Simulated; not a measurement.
Values are calculated unless marked as measured or tabulated.
All-electron atom: the niobium ion Nb2+ in [Kr] 4d2 5d1 (not the ground configuration). Level of theory: non-relativistic Kohn-Sham, B86b exchange with PBE correlation, spin-polarised, spherical densities, point nucleus; open shells are filled with parallel spins first (spin-orbit coupling, left out, can overturn this in heavy ions); relativity is left out, which matters for an element this heavy (a radial shooting solver on a logarithmic mesh with Libxc functionals).

Normalised radial functions P(r) = r R(r), r in bohr:

r         3d down
0.001228   0.0000
0.00165    0.0000
0.002237   0.0000
0.003007   0.0000
0.004076   0.0001
0.00548    0.0002
0.007426   0.0006
0.009984   0.0013
0.01353    0.0031
0.01819    0.0071
0.02466    0.0163
0.03315    0.0355
0.04493    0.0761
0.0604     0.1528
0.08121    0.2896
0.1101     0.5169
0.148      0.8263
0.2005     1.1860
0.2696     1.4630
0.3654     1.5229
0.4913     1.2919
0.6658     0.8509
0.8952     0.4226
1.213      0.1415
1.631      0.0303
2.211      0.0033
2.972      0.0002
3.996      0.0000
5.416      0.0000
7.281      0.0000
9.868      0.0000
13.27      0.0000

3d down: eigenvalue -224.53 eV, 0 radial nodes, <r> = 0.432 bohr, 90 % of the charge inside 0.691 bohr.

The calculation behind this took 0.26 s (wall time) on one thread of Arm Neoverse N1. The host was shared with other jobs, which can slow a run.
